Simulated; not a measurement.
Reactions of CH6ClFO2Si2, SMILES `O[SiH](F)C[SiH](O)Cl`.

Computed with an electronic-structure code on PBE0-D4/def2-TZVP structures; ΔE is electronic, products minus reactants. CCSD(T)/CBS adds triple-zeta CCSD(T) − MP2 to the extrapolated MP2 energy (def2 sets, frozen cores). This one scheme is used for every species. DFT in def2-TZVPP. B3LYP here is the variant with VWN-RPA as its local correlation; programs differ in this. Open shells (•) are unrestricted, without spin–orbit coupling. Elements past krypton have def2 core potentials. For Te outer-core shells are correlated without core-valence functions, which leaves a few kJ/mol of doubt a bond. Each species was taken in one conformer, which may not be the lowest.

```json
{"reaction": "`O[Si@H](Cl)C[Si@@H](O)F` → `[CH2][SiH](O)Cl`• + `O[SiH]F`•", "CCSD(T)/CBS(def2) (kJ/mol)": "427"}
{"reaction": "`O[Si@H](Cl)C[Si@@H](O)F` + `O[Si](Cl)(Cl)Cl` → `O[SiH](Cl)[Si](O)(Cl)Cl` + `O[SiH](F)CCl`", "CCSD(T)/CBS(def2) (kJ/mol)": "?"}
{"reaction": "`O[Si@H](Cl)C[Si@@H](O)F` → `C[SiH](O)F` + `O[Si]Cl`", "CCSD(T)/CBS(def2) (kJ/mol)": "159"}
{"reaction": "`O[Si@H](Cl)C[Si@@H](O)F` + H₂Te → `O[SiH](F)[TeH]` + `C[SiH](O)Cl`", "CCSD(T)/CBS(def2) (kJ/mol)": "-35"}
```

(1) Fill in the missing values. (Estimate.)

Largest T1 diagnostic: 0.014, for `O[SiH]F`•.

Results:

(1) The program gave: `O[Si@H](Cl)C[Si@@H](O)F` + `O[Si](Cl)(Cl)Cl` → `O[SiH](Cl)[Si](O)(Cl)Cl` + `O[SiH](F)CCl`: +203.3 kJ/mol.

Wall-clock times of runs on species here (3 to 13 atoms): PBE0-D4/def2-TZVPP single point (11 runs), 0.25 to 6.5 s each on 2 to 4 threads, plus one NVIDIA H100 GPU for 2 of the runs; PBE0-D4/def2-TZVP vibrational analysis (9 runs), 1.5 s to 2.7 min each on 2 to 4 threads. They ran on various AMD EPYC, Arm Neoverse and Intel Xeon processors (where recorded). Some hosts and some GPUs were shared with other jobs. The program was a development build.
